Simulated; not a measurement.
Reaction: TeCl2 (chloro tellurohypochlorite, SMILES Cl[Te]Cl) → TeCl2 (parent SMILES Cl[Te]Cl, triplet)
Each species at its own B3LYP-D3(BJ)/def2-TZVP minimum.

Quantity: adiabatic triplet-singlet gap (electronic), in kcal/mol. Radicals and triplets start from unrestricted determinants; spin-orbit coupling is neglected. Cores are frozen in correlated methods (noble-gas shells, and filled d and f shells in the p block). Past Kr the def2 sets carry scalar-relativistic core potentials. CBS(X,Y): correlation extrapolated as X^-3, Hartree-Fock from the larger set. A bracket is a step between two methods taken in the basis named. Spin-orbit terms, left out, reach several kcal/mol for Br and I, and more for heavier atoms. The UHF reference of Cl2Te (parent SMILES Cl[Te]Cl, triplet) is spin-contaminated (<S^2> up to 0.05 over the pure value in the sets run). The spin of Cl2Te (parent SMILES Cl[Te]Cl, triplet) was assumed, and the state is the lowest solution found for it.

CCSD(T)/CBS(def2-TZVPP,def2-QZVPP) + [CCSDT(Q) - CCSD(T)]/def2-SVP gives 36.5 kcal/mol.

Q: How far off this value is PBE/def2-TZVPD, in which direction, and how far these levels: r2SCAN/def2-TZVPD, B3LYP/def2-TZVPD, PBE0/def2-TZVPD, wB97M-V/def2-TZVPD, B2PLYP/def2-TZVPD, CCSD(T)/CBS(def2-TZVPP,def2-QZVPP)?

A: PBE gives 29.7 kcal/mol, 6.8 kcal/mol below it. Differences of the others: r2SCAN/def2-TZVPD -7.6; B3LYP/def2-TZVPD -4.8; PBE0/def2-TZVPD -4.1; wB97M-V/def2-TZVPD -0.5; B2PLYP/def2-TZVPD -2.7; CCSD(T)/CBS(def2-TZVPP,def2-QZVPP) 0.7 kcal/mol.
